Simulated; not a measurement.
The numbers below are computed, except where a source is named.
Lv I, 116 electrons, occupied as [Rn] 5f14 6d10 7s2 7p4 (a chosen configuration; the ground configuration is not known). Level of theory: Dirac Kohn-Sham, PBE, spin-unpolarised, spherical densities, finite nucleus; open shells fill j = l - 1/2 first; Fermi nuclear charge, rms radius 6.12 fm (estimated from 0.836 A^(1/3) + 0.57 fm) (a radial shooting solver on a logarithmic mesh with Libxc functionals).

Normalised radial functions P(r) = r R(r) (large component), r in bohr:

```
   r/bohr * 6d5/2 (the largest magnitude, 0.925, reaches the edge; | marks zero)
 0.001141                             *
 0.001583                             *
  0.00218                             *
 0.003027                             *
 0.004168                             *
 0.005787                             *
 0.007969                             *
  0.01106                             *
  0.01523                             |*
  0.02115                             | *
  0.02912                             |  *
  0.04043                             |    *
  0.05568                             |      *
  0.07729                             |      *
   0.1064                             | *
   0.1478                       *     |
   0.2035                   *         |
   0.2825                            *|
    0.389                             |           *
   0.5357                             |           *
   0.7436                      *      |
    1.024    *                        |
    1.422  *                          |
    1.958            *                |
    2.718                      *      |
    3.743                           * |
    5.195                             *
    7.155                             *
    9.932                             *
```

6d5/2: eigenvalue -22.424 eV, 3 radial nodes at r = 0.116, 0.291, 0.672 bohr, <r> = 1.46 bohr, 90 % of the charge inside 2.15 bohr.

Run time: the calculation behind this took 0.18 s on one thread (processor not recorded).
